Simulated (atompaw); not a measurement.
**Pseudopotential generation for Pt: PAW (atompaw), PBEsol, scalar-relativistic.**

atompaw 4.2.0.5 input, output lines left out:

```
Pt 78
GGA-PBESOL scalarrelativistic loggrid 2001 logderivrange -10 5 376
6 6 5 4 0 0
6 1 0
5 2 8
0 0 0
c
c
c
c
v
v
c
c
c
v
v
c
c
v
c
2
2.30 2.05 1.65 2.30
n
n
y
0.05
n
custom polynom2 7 10 vanderbiltortho sinc
3 1 troulliermartins
1.70
1.70
1.35
2.30
2.30
2.30
```

All-electron outer shells of the reference configuration (PBEsol, scalar-relativistic, ld1.x):

```
shell  level (eV)  outermost node (bohr)  outermost maximum (bohr)
   4d     -309.53                   0.20                      0.42
   5s     -104.62                   0.49                      0.87
   4f      -72.98                      –                      0.38
   5p      -58.61                   0.53                      0.98
   5d       -8.07                   0.57                      1.24
   6s       -6.55                   1.14                      2.32
   6p       -1.12                   1.35                      3.38
```

(1) Does the generator finish with these settings?

Answers

(1) No. atompaw 4.2.0.5 stopped with "atompaw: The overlap operator has at least one negative eigenvalue!": the overlap operator built from these waves and projectors is not positive definite.

The atompaw run behind this lasted 8.5 s of wall time on one thread (processor not recorded).
